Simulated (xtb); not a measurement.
xtb input (GFN2-xTB):

```bash
xtb mol.xyz --gfn 2 --ohess tight --chrg -1 --uhf 0
```
mol.xyz:
```
11

Si    -2.03733975     0.23201952     0.01767924
C     -0.16276418     0.01957738     0.02327714
C      0.70703949     0.90262609    -0.80029490
C      1.94212129     0.43112507    -0.46669825
O      1.90848265    -0.75821188     0.37359640
C      0.57379914    -0.86779855     0.66130519
H     -2.65625743    -0.78795599     0.90534153
H     -2.47395250     1.56995651     0.54015483
H     -2.68248566     0.10321596    -1.29735956
H      2.90074903     0.60567914    -0.76338032
H      0.33022582    -1.69818980     1.32880488
```

Output:

```
           -------------------------------------------------
          |                Calculation Setup                |
           -------------------------------------------------

           -------------------------------------------------
          |                 G F N 2 - x T B                 |
           -------------------------------------------------

        Reference                      10.1021/acs.jctc.8b01176
      * Hamiltonian:
        H0-scaling (s, p, d)           1.850000    2.230000    2.230000
        zeta-weighting                 0.500000
      * Dispersion:
        s8                             2.700000
        a1                             0.520000
        a2                             5.000000
        s9                             5.000000
      * Repulsion:
        kExp                           1.500000    1.000000
        rExp                           1.000000
      * Coulomb:
        alpha                          2.000000
        third order                    shell-resolved
        anisotropic                    true
        a3                             3.000000
        a5                             4.000000
        cn-shift                       1.200000
        cn-exp                         4.000000
        max-rad                        5.000000

          ...................................................
          :                      SETUP                      :
          :.................................................:
          :  # basis functions                  35          :
          :  # atomic orbitals                  34          :
          :  # shells                           18          :
          :  # electrons                        32          :
          :  max. iterations                   250          :
          :  Hamiltonian                  GFN2-xTB          :
          :  restarted?                      false          :
          :  GBSA solvation                  false          :
          :  PC potential                    false          :
          :  electronic temp.          300.0000000     K    :
          :  accuracy                    1.0000000          :
          :  -> integral cutoff          0.2500000E+02      :
          :  -> integral neglect         0.1000000E-07      :
          :  -> SCF convergence          0.1000000E-05 Eh   :
          :  -> wf. convergence          0.1000000E-03 e    :
          :  Broyden damping             0.4000000          :
          :  net charge                         -1          :
          :  unpaired electrons                  0          :
          ...................................................

 iter      E             dE          RMSdq      gap      omega  full diag
   1    -17.0367585 -0.170368E+02  0.586E+00    3.86       0.0  T
   2    -17.1511490 -0.114390E+00  0.456E+00    0.59       1.0  T
   3    -17.1928123 -0.416633E-01  0.222E+00    1.85       1.0  T
   4    -17.1906543  0.215801E-02  0.896E-01    1.77       1.0  T
   5    -17.1959534 -0.529916E-02  0.224E-01    1.85       1.0  T
   6    -17.1960285 -0.751109E-04  0.134E-01    1.92       1.0  T
[...]
     6   6 C       11   1 H                                       1.0826843 (min)

 * 5 distinct bonds (by element types)

   Z      Z             #   av. dist./Å        max./Å        min./Å
   1 H    6 C           2     1.0838938     1.0851033     1.0826843
   6 C    6 C           2     1.3639976     1.3701683     1.3578269
   6 C    8 O           1     1.3442657     1.3442657     1.3442657
   1 H   14 Si          3     1.4836598     1.4884874     1.4809965
   6 C   14 Si          1     1.8430954     1.8430954     1.8430954

           -------------------------------------------------
          |               Frequency Printout                |
           -------------------------------------------------
 projected vibrational frequencies (cm⁻¹)
eigval :       -0.00    -0.00    -0.00     0.00     0.00     0.00
eigval :       35.94   172.86   173.97   473.34   523.37   533.27
eigval :      552.90   599.48   692.99   739.84   793.32   831.32
eigval :      844.11   849.90   862.86   916.45  1097.83  1134.52
eigval :     1156.40  1232.69  1396.12  1468.56  2000.55  2054.17
eigval :     2089.82  2984.32  3000.95
 reduced masses (amu)
   1: 15.73   2: 21.05   3: 19.16   4: 16.12   5: 13.68   6: 11.58   7:  2.06   8: 11.83
   9: 11.12  10: 19.79  11:  6.46  12:  5.46  13: 11.09  14: 11.13  15:  3.20  16:  2.99
  17: 13.33  18:  3.69  19:  2.00  20:  1.97  21: 11.93  22: 11.67  23:  9.29  24:  6.85
  25:  6.84  26:  9.96  27: 10.87  28: 11.61  29:  1.92  30:  2.03  31:  1.49  32:  1.83
  33:  1.80
 IR intensities (km·mol⁻¹)
   1: 11.63   2:  2.53   3:  7.35   4:  5.75   5:  9.19   6:  1.87   7:  1.67   8:  2.26
   9:  0.18  10: 10.64  11: 65.19  12: 88.78  13: 25.75  14:  9.68  15:  0.46  16:  0.11
  17:106.45  18:517.54  19:203.60  20:209.43  21: 50.72  22: 47.34  23:  7.84  24:  0.43
  25:  2.14  26: 67.64  27:102.75  28:156.84  29:632.71  30:652.13  31:330.76  32:399.75
  33:115.09
 Raman intensities (Ä⁴*amu⁻¹)
   1:  0.00   2:  0.00   3:  0.00   4:  0.00   5:  0.00   6:  0.00   7:  0.00   8:  0.00
   9:  0.00  10:  0.00  11:  0.00  12:  0.00  13:  0.00  14:  0.00  15:  0.00  16:  0.00
  17:  0.00  18:  0.00  19:  0.00  20:  0.00  21:  0.00  22:  0.00  23:  0.00  24:  0.00
  25:  0.00  26:  0.00  27:  0.00  28:  0.00  29:  0.00  30:  0.00  31:  0.00  32:  0.00
  33:  0.00
 output can be read by thermo (or use thermo option).
 writing <g98.out> molden fake output.
 recommended (thermochemical) frequency scaling factor: 1.0
Molecule has the following symmetry elements: (sigma)
It seems to be the Cs point group
           -------------------------------------------------
          |             Thermodynamic Functions             |
           -------------------------------------------------

cs  symmetry found (for desy threshold:  0.10E+00) used in thermo

          ...................................................
          :                      SETUP                      :
          :.................................................:
          :  # frequencies                          27      :
          :  # imaginary freq.                       0      :
          :  linear?                             false      :
          :  only rotor calc.                    false      :
          :  symmetry                               cs      :
          :  rotational number                       1      :
          :  scaling factor                  1.0000000      :
          :  rotor cutoff                   50.0000000 cm⁻¹ :
          :  imag. cutoff                  -20.0000000 cm⁻¹ :
          :.................................................:

    mode    ω/cm⁻¹     T·S(HO)/kcal·mol⁻¹    T·S(FR)/kcal·mol⁻¹   T·S(vib)
   ------------------------------------------------------------------------
       1     35.94    -1.63130 ( 21.06%)    -1.15374 ( 78.94%)    -1.25432
       2    172.86    -0.71681 ( 99.30%)    -0.68894 (  0.70%)    -0.71662
       3    173.97    -0.71321 ( 99.32%)    -0.68704 (  0.68%)    -0.71304
   ------------------------------------------------------------------------

   temp. (K)  partition function   enthalpy   heat capacity  entropy
                                   cal/mol     cal/K/mol   cal/K/mol   J/K/mol
 298.15  VIB   35.0                 2369.904     17.008     13.750
         ROT  0.166E+06              888.752      2.981     26.871
         INT  0.582E+07             3258.656     19.989     40.620
         TR   0.927E+27             1481.254      4.968     39.614
         TOT                        4739.9101    24.9574    80.2348   335.7023

       T/K    H(0)-H(T)+PV         H(T)/Eh          T*S/Eh         G(T)/Eh
   ------------------------------------------------------------------------
    298.15    0.755353E-02    0.741031E-01    0.381221E-01    0.359810E-01
   ------------------------------------------------------------------------

         :::::::::::::::::::::::::::::::::::::::::::::::::::::
         ::                  THERMODYNAMIC                  ::
         :::::::::::::::::::::::::::::::::::::::::::::::::::::
         :: total free energy         -16.961586207280 Eh   ::
         ::.................................................::
         :: total energy              -16.997567158739 Eh   ::
         :: zero point energy           0.066549551830 Eh   ::
         :: G(RRHO) w/o ZPVE           -0.030568600370 Eh   ::
         :: G(RRHO) contrib.            0.035980951459 Eh   ::
         :::::::::::::::::::::::::::::::::::::::::::::::::::::

optimized geometry written to: xtbopt.xyz

           -------------------------------------------------
          | TOTAL ENERGY              -16.997567158739 Eh   |
          | TOTAL ENTHALPY            -16.923464079428 Eh   |
          | TOTAL FREE ENERGY         -16.961586207280 Eh   |
          | GRADIENT NORM               0.000166475559 Eh/α |
          | HOMO-LUMO GAP               1.938195919517 eV   |
           -------------------------------------------------

------------------------------------------------------------------------
------------------------------------------------------------------------
 total:
 SCF:
 ANC optimizer:
 analytical hessian:
Note: The following floating-point exceptions are signalling: IEEE_UNDERFLOW_FLAG IEEE_DENORMAL
normal termination of xtb
```

It need not be the lowest isomer of its formula. Whether it binds its extra electron was not tested at this geometry.
